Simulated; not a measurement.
Species: Os57+. Configuration: [Ar] 3d1 (the NIST ground configuration). Calculated with a radial shooting solver on a logarithmic mesh with Libxc functionals: scalar-relativistic Kohn-Sham, LDA (Slater exchange, VWN5 correlation), spin-polarised, spherical densities, finite nucleus; open shells are filled with parallel spins first (spin-orbit coupling, left out, can overturn this in heavy ions); Fermi nuclear charge, rms radius 5.4126 fm.

Local quantities along the radius. ELF = 1/(1 + alpha^2) is the electron localisation function; alpha = (tau - tau_W)/tau_unif compares the Pauli kinetic energy density with that of the uniform gas (summed over spins). tau is taken from the large components.

```
   r/bohr * ELF (the largest magnitude, 0.999, reaches the edge; | marks zero)
 0.001063 |                                                      *
 0.001188 |                                                      *
  0.00134 |                                                      *
 0.001511 |                                                      *
  0.00169 |                                                      *
 0.001905 |                                                      *
 0.002148 |                                                      *
 0.002403 |                                                      *
 0.002709 |                                                      *
 0.003055 |                                                      *
 0.003417 |                                                      *
 0.003852 |                                                      *
 0.004343 |                                                      *
 0.004858 |                                                      *
 0.005477 |                                                      *
 0.006176 |                                                      *
 0.006908 |                                                     *
 0.007788 |                                                     *
 0.008781 |                                                     *
 0.009822 |                                                    *
  0.01107 |                                                   *
  0.01249 |                                                *
  0.01397 |                                            *
  0.01575 |                                       *
  0.01775 |                               *
  0.01986 |                         *
  0.02239 |                    *
  0.02525 |                  *
  0.02824 |                  *
  0.03184 |                      *
   0.0359 |                            *
  0.04015 |                                  *
  0.04527 |                                       *
  0.05104 |                                           *
  0.05709 |                                            *
  0.06437 |                                          *
  0.07258 |                                     *
  0.08118 |                           *
  0.09153 |               *
   0.1032 |         *
   0.1154 |          *
   0.1301 |                   *
   0.1467 |                                 *
   0.1641 |                                          *
   0.1851 |                                              *
   0.2086 |                                               *
   0.2334 |                                             *
   0.2631 |                                         *
   0.2967 |                                *
   0.3318 |                   *
   0.3741 |      *
   0.4218 | *
   0.4718 *
    0.532 *
   0.5998 *
   0.6709 *
```

On this mesh the ELF has minima near r = 0.025, 0.10 bohr, which separate the shells, and maxima near 0.057 (0.81), 0.21 (0.86).

Self-consistent cycle (total energy in hartree, residual of the potential): 1: -13900.94149, 1e+02; 2: -13919.04234, 8e+01; 3: -13932.04848, 5e-01; 4: -13932.13008, 3e-01; 5: -13932.11542, 5e-03; 6: -13932.11563, 8e-05; 7: -13932.11563, 5e-05; 8: -13932.11563, 2e-05; 9: -13932.11563, 1e-05; 10: -13932.11563, 5e-06; 11: -13932.11563, 3e-06; 12: -13932.11563, 2e-09.

The calculation behind this took 0.12 s (wall time) on one thread of Arm Neoverse V2. The host was shared, so the time is rough.
